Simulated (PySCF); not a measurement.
H₂O₂Zn, charge +1, doublet, geometry from GFN2-xTB (such geometries of metal compounds can be far from the true shape) (a state made from the parent by changing its charge; the spin is typed, not shown lowest); PBE/6-31G*, IEF-PCM(water) in PySCF.

Input for PySCF:
```python
from pyscf import gto, scf, dft, solvent

mol = gto.M(
    atom='''
Zn   -0.00137299    0.18499666    0.02912781
O     1.27424195   -0.18853276   -1.07216993
H     1.94383106    0.34734736   -1.53946051
O    -1.26892933   -0.52728904    0.95946346
H    -1.94514229   -0.17067286    1.56727798
''',
    basis='6-31g*',
    charge=1,
    spin=1,
    verbose=4,
)

mf = dft.UKS(mol)
mf.xc = 'pbe'
mf = mf.PCM()
mf.with_solvent.method = 'IEF-PCM'
mf.with_solvent.eps = 78.3553
mf.with_solvent.lebedev_order = 11
mf.kernel()
mf.analyze()
```

Problem. What does PySCF print? Leave out banner, timings and long lists.

Solution. 
```
PySCF version 2.14.0

[INPUT] verbose = 4
[INPUT] num. atoms = 5
[INPUT] num. electrons = 47
[INPUT] charge = 1
[INPUT] spin (= nelec alpha-beta = 2S) = 1
[INPUT] symmetry False subgroup None
[INPUT] Mole.unit = angstrom
[INPUT] Symbol           X                Y                Z      unit          X                Y                Z       unit  Magmom
[INPUT]  1 Zn    -0.001372990000   0.184996660000   0.029127810000 AA   -0.002594575072   0.349593021359   0.055043583508 Bohr   0.0
[INPUT]  2 O      1.274241950000  -0.188532760000  -1.072169930000 AA    2.407968301932  -0.356275281908  -2.026107526694 Bohr   0.0
[INPUT]  3 H      1.943831060000   0.347347360000  -1.539460510000 AA    3.673308335823   0.656391380491  -2.909158743483 Bohr   0.0
[INPUT]  4 O     -1.268929330000  -0.527289040000   0.959463460000 AA   -2.397928905128  -0.996431874085   1.813123165928 Bohr   0.0
[INPUT]  5 H     -1.945142290000  -0.170672860000   1.567277980000 AA   -3.675786201409  -0.322524962296   2.961726143262 Bohr   0.0

nuclear repulsion = 180.988363065076
number of shells = 28
number of NR pGTOs = 159
number of NR cGTOs = 66
basis = 6-31g*
ecp = {}

******** <class 'pyscf.solvent._attach_solvent.PCMUKS'> ********
method = PCMUKS
initial guess = minao
damping factor = 0
level_shift factor = 0
DIIS = <class 'pyscf.scf.diis.CDIIS'>
diis_start_cycle = 1
diis_space = 8
diis_damp = 0
SCF conv_tol = 1e-09
SCF conv_tol_grad = None
SCF max_cycles = 50
direct_scf = True
direct_scf_tol = 1e-13
number electrons alpha = 24  beta = 23
XC library pyscf.dft.libxc version 7.1.2
    S. Lehtola, C. Steigemann, M. J. T. Oliveira, and M. A. L. Marques,  SoftwareX 7, 1–5 (2018)
XC functionals = pbe
    J. P. Perdew, K. Burke, and M. Ernzerhof,  Phys. Rev. Lett. 77, 3865 (1996)
    J. P. Perdew, K. Burke, and M. Ernzerhof,  Phys. Rev. Lett. 78, 1396 (1997)
    J. P. Perdew, K. Burke, and M. Ernzerhof,  Phys. Rev. Lett. 77, 3865 (1996)
    J. P. Perdew, K. Burke, and M. Ernzerhof,  Phys. Rev. Lett. 78, 1396 (1997)
radial grids:
    Treutler-Ahlrichs [JCP 102, 346 (1995); DOI:10.1063/1.469408] (M4) radial grids

becke partition: Becke, JCP 88, 2547 (1988); DOI:10.1063/1.454033
pruning grids: <function nwchem_prune>
grids dens level: 3
symmetrized grids: False
atomic radii adjust function: <function treutler_atomic_radii_adjust>
small_rho_cutoff = 0
******** <class 'pyscf.solvent.pcm.PCM'> (In testing) ********

WARN: PCM is an experimental feature. It is still in testing.
Features and APIs may be changed in the future.

lebedev_order = 11 (50 grids per sphere)
eps = 78.3553
frozen = False
Set gradient conv threshold to 3.16228e-05
tot grids = 68424
PCM E_diel = -0.00470754639761294
Solvent Energy = -0.00470754639761294
init E= -1930.07015752091

PCM E_diel = -0.243309458647561
Solvent Energy = -0.243309458647561
cycle= 1 E= -1929.37981695507  delta_E= 0.69  |g|=  1.4  |ddm|=  1.6
PCM E_diel = -0.202582330195439
Solvent Energy = -0.202582330195439
cycle= 2 E= -1926.71909691738  delta_E= 2.66  |g|= 3.02  |ddm|=  2.6
PCM E_diel = -0.143644342070359
Solvent Energy = -0.143644342070359
cycle= 3 E= -1930.00653473357  delta_E= -3.29  |g|= 0.586  |ddm|= 2.04
PCM E_diel = -0.141521313940388
Solvent Energy = -0.141521313940388
cycle= 4 E= -1930.02230914006  delta_E= -0.0158  |g|= 0.382  |ddm|= 0.449
PCM E_diel = -0.173385363553787
Solvent Energy = -0.173385363553787
cycle= 5 E= -1929.90716046764  delta_E= 0.115  |g|= 0.593  |ddm|= 0.726
PCM E_diel = -0.146559633922303
Solvent Energy = -0.146559633922303
cycle= 6 E= -1930.08551481828  delta_E= -0.178  |g|= 0.0482  |ddm|= 0.541
PCM E_diel = -0.148183546381922
Solvent Energy = -0.148183546381922
cycle= 7 E= -1930.08521921828  delta_E= 0.000296  |g|= 0.0524  |ddm|= 0.095
PCM E_diel = -0.148005371713305
Solvent Energy = -0.148005371713305
cycle= 8 E= -1930.08666486159  delta_E= -0.00145  |g|= 0.0017  |ddm|= 0.0556
PCM E_diel = -0.147923837088833
Solvent Energy = -0.147923837088833
cycle= 9 E= -1930.08666536173  delta_E= -5e-07  |g|= 0.00119  |ddm|= 0.00141
PCM E_diel = -0.147925212771152
Solvent Energy = -0.147925212771152
cycle= 10 E= -1930.08666594693  delta_E= -5.85e-07  |g|= 0.000504  |ddm|= 0.000667
PCM E_diel = -0.14792439292333
Solvent Energy = -0.14792439292333
cycle= 11 E= -1930.08666607867  delta_E= -1.32e-07  |g|= 3.81e-05  |ddm|= 0.000479
PCM E_diel = -0.147925018244735
Solvent Energy = -0.147925018244735
cycle= 12 E= -1930.08666607937  delta_E= -7.01e-10  |g|= 1.33e-05  |ddm|= 4.62e-05
PCM E_diel = -0.147924535223833
Solvent Energy = -0.147924535223833
Extra cycle  E= -1930.08666607773  delta_E= 1.64e-09  |g|= 6.18e-05  |ddm|= 6.26e-05
converged SCF energy = -1930.08666607773  <S^2> = 0.75374735  2S+1 = 2.0037438
**** SCF Summaries ****
Total Energy =                       -1930.086666077731707
Nuclear Repulsion Energy =             180.988363065076356
One-electron Energy =                -3036.911779572219530
Two-electron Energy =                  925.984674964635246
Two-electron Coulomb Energy =         1014.318707126707409
DFT Exchange-Correlation Energy =      -88.334032162072177
**** MO energy ****
                             alpha | beta                alpha | beta
MO #1   energy= -345.763121954259  | -345.76316103734   occ= 1 | 1
MO #2   energy= -41.7385878803154  | -41.7357029830118  occ= 1 | 1
MO #3   energy= -36.8128177875145  | -36.810051134394   occ= 1 | 1
MO #4   energy= -36.8120611626813  | -36.8092247167628  occ= 1 | 1
MO #5   energy= -36.8076383462674  | -36.8069125723422  occ= 1 | 1
MO #6   energy= -18.8337261905736  | -18.8233055703687  occ= 1 | 1
MO #7   energy= -18.83349589256    | -18.8231254985417  occ= 1 | 1
MO #8   energy= -4.66963300054848  | -4.66473146839335  occ= 1 | 1
MO #9   energy= -3.10493831721843  | -3.09865758163895  occ= 1 | 1
MO #10  energy= -3.10380244957904  | -3.09757506032525  occ= 1 | 1
MO #11  energy= -3.09558524639659  | -3.09389897344261  occ= 1 | 1
MO #12  energy= -0.945574157546871 | -0.921994864705206 occ= 1 | 1
MO #13  energy= -0.938402717440375 | -0.914302823843506 occ= 1 | 1
MO #14  energy= -0.531649492247969 | -0.525445143017086 occ= 1 | 1
MO #15  energy= -0.514924496226646 | -0.508361377395265 occ= 1 | 1
MO #16  energy= -0.457275858124711 | -0.443160028540735 occ= 1 | 1
MO #17  energy= -0.434318023596276 | -0.430499654423114 occ= 1 | 1
MO #18  energy= -0.43104708591656  | -0.42757994233848  occ= 1 | 1
MO #19  energy= -0.415177269480659 | -0.410825809599231 occ= 1 | 1
MO #20  energy= -0.38730734706773  | -0.381947718154878 occ= 1 | 1
MO #21  energy= -0.341951036974792 | -0.308195411266414 occ= 1 | 1
MO #22  energy= -0.319629584166855 | -0.299219485069318 occ= 1 | 1
MO #23  energy= -0.315501179295766 | -0.293079486353678 occ= 1 | 1
MO #24  energy= -0.307791244018127 | -0.265623912592469 occ= 1 | 0
MO #25  energy= -0.069939946549904 | -0.0671285001849959 occ= 0 | 0
MO #26  energy= 0.0186330628776309 | 0.0224407677826445 occ= 0 | 0
MO #27  energy= 0.0215227100515654 | 0.0227933433288409 occ= 0 | 0
MO #28  energy= 0.0291642935597598 | 0.0322785915601802 occ= 0 | 0
MO #29  energy= 0.0949223304675177 | 0.0969429787810947 occ= 0 | 0
MO #30  energy= 0.15320251602519   | 0.152799066494592  occ= 0 | 0
MO #31  energy= 0.161143286684259  | 0.162803386960884  occ= 0 | 0
MO #32  energy= 0.18500408582832   | 0.183746263500488  occ= 0 | 0

To work with the spin densities directly, `use mulliken_meta_spin()` only printing them here.

 ** Mulliken spin pop alpha/beta on meta-lowdin orthogonal AOs **
 ** Mulliken Spin Density (per AO)  **
spin_pop of  0 Zn 1s       -0.00000
spin_pop of  0 Zn 2s       -0.00000
spin_pop of  0 Zn 3s       -0.00000
spin_pop of  0 Zn 4s       -0.01482
spin_pop of  0 Zn 5s       -0.00047
spin_pop of  0 Zn 2px      -0.00000
spin_pop of  0 Zn 2py      -0.00000
spin_pop of  0 Zn 2pz      -0.00000
spin_pop of  0 Zn 3px       0.00000
spin_pop of  0 Zn 3py       0.00000
spin_pop of  0 Zn 3pz       0.00000
spin_pop of  0 Zn 4px      -0.00553
spin_pop of  0 Zn 4py      -0.00215
spin_pop of  0 Zn 4pz      -0.00787
spin_pop of  0 Zn 5px      -0.00021
spin_pop of  0 Zn 5py      -0.00003
spin_pop of  0 Zn 5pz      -0.00014
spin_pop of  0 Zn 3dxy      0.00022
spin_pop of  0 Zn 3dyz      0.00223
spin_pop of  0 Zn 3dz^2     0.06302
spin_pop of  0 Zn 3dxz      0.00529
spin_pop of  0 Zn 3dx2-y2    0.02358
spin_pop of  0 Zn 4dxy     -0.00000
spin_pop of  0 Zn 4dyz      0.00001
spin_pop of  0 Zn 4dz^2     0.00025
spin_pop of  0 Zn 4dxz      0.00002
spin_pop of  0 Zn 4dx2-y2    0.00010
spin_pop of  0 Zn 4f-3      0.00001
spin_pop of  0 Zn 4f-2     -0.00000
spin_pop of  0 Zn 4f-1      0.00001
spin_pop of  0 Zn 4f+0     -0.00000
spin_pop of  0 Zn 4f+1     -0.00001
spin_pop of  0 Zn 4f+2     -0.00000
spin_pop of  0 Zn 4f+3     -0.00000
spin_pop of  1 O 1s       -0.00000
spin_pop of  1 O 2s        0.00623
spin_pop of  1 O 3s       -0.00031
spin_pop of  1 O 2px       0.18724
spin_pop of  1 O 2py       0.01085
spin_pop of  1 O 2pz       0.27543
spin_pop of  1 O 3px      -0.00056
spin_pop of  1 O 3py      -0.00034
spin_pop of  1 O 3pz      -0.00080
spin_pop of  1 O 3dxy      0.00005
spin_pop of  1 O 3dyz      0.00013
spin_pop of  1 O 3dz^2    -0.00002
spin_pop of  1 O 3dxz     -0.00032
spin_pop of  1 O 3dx2-y2    0.00011
spin_pop of  2 H 1s       -0.01032
spin_pop of  2 H 2s       -0.00015
spin_pop of  3 O 1s       -0.00000
spin_pop of  3 O 2s        0.00626
spin_pop of  3 O 3s       -0.00031
spin_pop of  3 O 2px       0.18822
spin_pop of  3 O 2py       0.01113
spin_pop of  3 O 2pz       0.27625
spin_pop of  3 O 3px      -0.00055
spin_pop of  3 O 3py      -0.00037
spin_pop of  3 O 3pz      -0.00077
spin_pop of  3 O 3dxy      0.00006
spin_pop of  3 O 3dyz      0.00005
spin_pop of  3 O 3dz^2     0.00009
spin_pop of  3 O 3dxz     -0.00034
spin_pop of  3 O 3dx2-y2    0.00009
spin_pop of  4 H 1s       -0.01037
spin_pop of  4 H 2s       -0.00015
 ** Mulliken Spin Density (per atom)  **
spin density of  0 Zn =      0.06349
spin density of  1 O =      0.47770
spin density of  2 H =     -0.01047
spin density of  3 O =      0.47980
spin density of  4 H =     -0.01052
 ** Mulliken pop alpha/beta on meta-lowdin orthogonal AOs **
 ** Mulliken pop       alpha | beta **
In total            24.00000 | 23.00000
 ** Mulliken atomic charges   ( Nelec_alpha | Nelec_beta ) **
charge of  0Zn =      1.56283  (    14.25033     14.18684 )
charge of  1O =     -0.66521  (     4.57145      4.09376 )
charge of  2H =      0.38278  (     0.30338      0.31384 )
charge of  3O =     -0.66318  (     4.57149      4.09169 )
charge of  4H =      0.38278  (     0.30335      0.31387 )

WARN: System has nonzero charge 1; the dipole moment is origin-dependent.
Location of origin: [0. 0. 0.]

Dipole moment(X, Y, Z, Debye): -0.03652,  3.70261,  0.59021
```
